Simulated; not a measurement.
Effect of the nuclear size on neutral moscovium, [Rn] 5f14 6d10 7s2 7p3. All-electron calculation, Dirac Kohn-Sham, exchange-only LDA, spin-unpolarised, spherical densities, finite nucleus; open shells fill j = l - 1/2 first; Fermi nuclear charge, rms radius 6.1 fm. Program: a radial shooting solver on a logarithmic mesh with Libxc functionals. The rms radius is varied about that value; shifts are against it.

| rms radius (fm) | total energy shift (eV) | density at nucleus (e/bohr^3) | 1s1/2 shift (meV) | 2s1/2 shift (meV) | 6s1/2 shift (meV) | 6p1/2 shift (meV) | 7s1/2 shift (meV) | 7p1/2 shift (meV) | 7p3/2 shift (meV) |
|---|---|---|---|---|---|---|---|---|---|
| 5.3162 | -892 | 5.265e+07 | -312000 | -69100 | -371 | -57.7 | -49.3 | -2.10 | 2.76 |
| 5.8045 | -339 | 4.823e+07 | -119000 | -26200 | -141 | -22.0 | -18.7 | -0.803 | 1.05 |
| 6.1036 | 0 | 4.587e+07 | 0.000 | 0.000 | 0.000 | 0.000 | 0.000 | 0.000 | 0.000 |
| 6.5064 | 457 | 4.304e+07 | 160000 | 35300 | 190 | 29.7 | 25.2 | 1.09 | -1.42 |
| 6.7506 | 734 | 4.148e+07 | 257000 | 56700 | 305 | 47.8 | 40.4 | 1.75 | -2.28 |

Slopes of the eigenvalues against <r^2> in GHz/fm^2, as finite differences over the two radii next to the reference (eigenvalue slopes, not the field-shift constants of lines): 1s1/2 7790000, 2s1/2 1720000, 6s1/2 9260, 6p1/2 1450, 7s1/2 1230, 7p1/2 52.9, 7p3/2 -69.0.

Timing: 5 timed runs behind this took 0.31 s of wall time each, on one thread (processor not recorded).
